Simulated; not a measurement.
Reactions of `BO[SiH2]F`.

Program: an electronic-structure code. Geometries: PBE0-D4/def2-TZVP. ΔE: electronic, gas phase. CBS: MP2 limit from def2 TZ/QZ plus the TZ coupled-cluster correction, frozen cores. This one scheme is used for every species, atoms too. Functionals use def2-TZVPP. No spin–orbit coupling; open shells (•) take unrestricted orbitals. Spin–orbit coupling would lower the free atoms: a little for B, F, O, Si. For Br outer-core shells are correlated without core-valence functions, so the limit isn't a true one: a few kJ/mol of doubt a bond, and 10 to 20 or more in all where bonds break to atoms. Scalar relativity is left out up to krypton. Each species was taken in one conformer, which may not be the lowest.

```json
{"reaction": "`BO[SiH2]F` + `N=C=O` → `BN=C=O` + `O[SiH2]F`", "CCSD(T)/CBS(def2) (kJ/mol)": "?"}
{"reaction": "`BO[SiH2]F` + H₂ → `BO[SiH3]` + H–F", "CCSD(T)/CBS(def2) (kJ/mol)": "130"}
{"reaction": "`BO[SiH2]F` + HBr → `BO[SiH2]Br` + H–F", "CCSD(T)/CBS(def2) (kJ/mol)": "47"}
{"reaction": "`BO[SiH2]F` + `BO` → `BOB` + `O[SiH2]F`", "CCSD(T)/CBS(def2) (kJ/mol)": "?"}
{"reaction": "`BO[SiH2]F` + `C=CCCl` → `C=C(CCl)[SiH2]F` + `BO`", "CCSD(T)/CBS(def2) (kJ/mol)": "99"}
{"reaction": "`BO[SiH2]F` + `O[SiH2]S[SiH3]` → `BO[SiH2]S[SiH3]` + `O[SiH2]F`", "CCSD(T)/CBS(def2) (kJ/mol)": "?"}
{"reaction": "`BO[SiH2]F` + CH₄ → `BO[SiH2]C` + H–F", "CCSD(T)/CBS(def2) (kJ/mol)": "147"}
{"reaction": "`BO[SiH2]F` → B• + F• + 4 H• + O• + Si•", "CCSD(T)/CBS(def2) (kJ/mol)": "3049"}
{"reaction": "`BO[SiH2]F` + NH₃ → `BO[SiH2]N` + H–F", "CCSD(T)/CBS(def2) (kJ/mol)": "81"}
{"reaction": "`BO[SiH2]F` → `BO` + `F[SiH]`", "CCSD(T)/CBS(def2) (kJ/mol)": "306"}
```

Task: Fill in the missing values. (An estimate is asked.)

Result: the program gave: `BO[SiH2]F` + `N=C=O` → `BN=C=O` + `O[SiH2]F`: +22.5 kJ/mol; `BO[SiH2]F` + `BO` → `BOB` + `O[SiH2]F`: +24.0 kJ/mol; `BO[SiH2]F` + `O[SiH2]S[SiH3]` → `BO[SiH2]S[SiH3]` + `O[SiH2]F`: -2.1 kJ/mol.

Largest T1 diagnostic: 0.018, for `N=C=O`.

Wall times of runs on species here (2 to 12 atoms): PBE0-D4/def2-TZVPP single point (20 runs), 0.05 to 6 s each on 2 to 4 threads, plus one NVIDIA H100 GPU for one of the runs; PBE0-D4/def2-TZVP vibrational analysis (17 runs), 0.15 s to 1.9 min each on 2 to 4 threads. They ran on various AMD EPYC, Arm Neoverse and Intel Xeon processors (where recorded). Some hosts and some GPUs were shared with other jobs. The program was a development build.
